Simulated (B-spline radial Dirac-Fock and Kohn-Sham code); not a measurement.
These are calculated numbers from a radial atomic solver; the model is Dirac-Fock energy differences between relaxed states, corrected for Breit and QED terms. Free neutral atoms.

Q: Order these X-ray lines by photon energy, lowest first.
A. Ac Lβ7
B. Hf Lβ7
C. Kr Kβ2''
D. Lu Lγ5
E. Pb Lβ15
F. Pt Lβ3

A: B (9490.4 eV), D (9836.8 eV), F (11236.0 eV), E (12595.9 eV), C (14312.5 eV), A (15591.5 eV).
